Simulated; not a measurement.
A structure relaxed at PBE0-D4/def2-SVP, charge 1, doublet:

```xyz
5

Mg    1.118    1.932   -2.124
C    -0.971   -1.677    1.846
C     0.414    0.715   -0.788
C    -0.033   -0.058    0.063
C    -0.528   -0.912    1.003
```

(1) Give its formula and point group.

(2) Summarise the bond lengths by kind (pairs closer than 1.2 times the sum of covalent radii, bridged metal pairs left out).

Results:

(1) the cluster MgC₄⁺ (the lowest doublet isomer of a short search). Point group C∞v (tolerance 0.1 Å).

(2) 3 × C–C 1.22 to 1.36 Å; 1 × C–Mg 1.94 Å.

The structure comes from a short search, and lower isomers may exist.

Cost: the PBE0-D4/def2-SVP relaxation behind this (5 atoms in its input) needed 8 s of wall time on 4 threads of Arm Neoverse V1. The host was shared, so the time is rough. The program was a development build.
